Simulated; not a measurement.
Input file:

```yaml
crystal:
  periodic: [false, false, false]
  atoms:
    - { symbol: B, position_ang: [-0.3812, 1.0671, -0.7071] }
    - { symbol: "N", position_ang: [0.3403, -0.5382, -0.3214] }
    - { symbol: C, position_ang: [-0.3372, -1.4348, 0.5971] }
    - { symbol: F, position_ang: [-0.4454, 1.3327, -1.999] }
    - { symbol: F, position_ang: [-1.4202, 1.3735, 0.0629] }
    - { symbol: H, position_ang: [1.1834, 0.4009, 0.1331] }
    - { symbol: O, position_ang: [1.0863, 1.6733, 0.0218] }
    - { symbol: H, position_ang: [0.6621, -1.0089, -1.1553] }
    - { symbol: H, position_ang: [0.36, -2.1829, 0.9767] }
    - { symbol: H, position_ang: [-0.7252, -0.8528, 1.431] }
    - { symbol: H, position_ang: [-1.1754, -1.9465, 0.1207] }
    - { symbol: H, position_ang: [0.8523, 2.1166, 0.8395] }
basis:
  gaussian: { orbitals: "6-31G*" }
hamiltonian:
  xc: pbe
  dispersion: d4
relax:
  f_tol: 0.15
  max_steps: 25
  restrain:
    - { distance: [0, 6], at: 1.5, k: 30.0 }
    - { distance: [5, 1], at: 1.02, k: 30.0 }
    - { distance: [0, 1], at: 2.85, k: 30.0 }
    - { distance: [5, 6], at: 2.27, k: 30.0 }
```

Run as:

```bash
$ dft run input.yaml --threads 2 --pin off --max-ram 3072MiB --backend cpu --events-out ev --progress --plain --runs-dir out
```

Hardware: 2 threads of Intel(R) Xeon(R) Platinum 8259CL CPU @ 2.50GHz (Skylake/Cascade Lake) (shared host).

Problem. Roughly how long does this run take, and how much memory?

Solution. 47 s, with a peak of 0.2 GiB, for 21 ionic steps.
